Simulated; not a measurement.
The aim was a calculation of C₂Cl₄, singlet, geometry from GFN2-xTB with B3LYP/3-21G run with an electronic-structure code.

The input:
Input:
```yaml
crystal:
  periodic: [false, false, false]
  atoms:
    - {symbol: C, position_ang: [0.00305246, 0.00262455, 0.66926011]}
    - {symbol: C, position_ang: [-0.00305246, -0.00262455, -0.66926011]}
    - {symbol: Cl, position_ang: [0.00298418, 1.45814059, 1.57060993]}
    - {symbol: Cl, position_ang: [0.01139454, -1.44577756, 1.58195950]}
    - {symbol: Cl, position_ang: [-0.00298418, -1.45814059, -1.57060993]}
    - {symbol: Cl, position_ang: [-0.01139454, 1.44577756, -1.58195950]}
basis:
  gaussian:
    orbitals: 3-21G.json
hamiltonian:
  xc: b3ylp
```
The basis file holds 3-21G in the JSON format of the Basis Set Exchange.

Output, abridged:

```
Error: YAML parse error: error: line 14 column 7: hamiltonian.xc: unknown variant `b3ylp`, expected one of `lda`, `lda-pw`, `pw92`, `pbe`, `pbesol`, `rpbe`, `revpbe`, `blyp`, `pbe0`, `revpbe0`, `b3lyp`, `b3lyp5`, `hse06`, `wpbeh`, `hiss`, `lc_wpbe`, `cam_b3lyp`, `hf`, `r2scan`, `r2scanh`, `r2scan0`, `r2scan50`
  --> <input>:14:7
   |
12 |     orbitals: 3-21G.json
13 | hamiltonian:
14 |   xc: b3ylp
   |       ^ hamiltonian.xc: unknown variant `b3ylp`, expected one of `lda`, `lda-pw`, `pw92`, `pbe`, `pbesol`, `rpbe`, `revpbe`, `blyp`, `pbe0`, `revpbe0`, `b3lyp`, `b3lyp5`, `hse06`, `wpbeh`, `hiss`, `lc_wpbe`, `cam_b3lyp`, `hf`, `r2scan`, `r2scanh`, `r2scan0`, `r2scan50`
```

### Question
What went wrong, and how is it mended?

### Answer
The functional is misspelt as b3ylp. The program stops before any SCF cycle: `Error: YAML parse error: error: line 14 column 7: hamiltonian.xc: unknown variant 'b3ylp', expected one of 'lda', 'lda-pw', 'pw92', 'pbe', 'pbesol', 'rpbe', 'revpbe', 'blyp', 'pbe0', 'revpbe0', 'b3lyp', 'b3lyp5', 'hse06', 'wpbeh', 'hiss', 'lc_wpbe', 'cam_b3lyp`. Mend: type b3lyp.
Input:
```diff
 hamiltonian:
-  xc: b3ylp
+  xc: b3lyp
```
The mended run converges to -1907.68906 Eh.
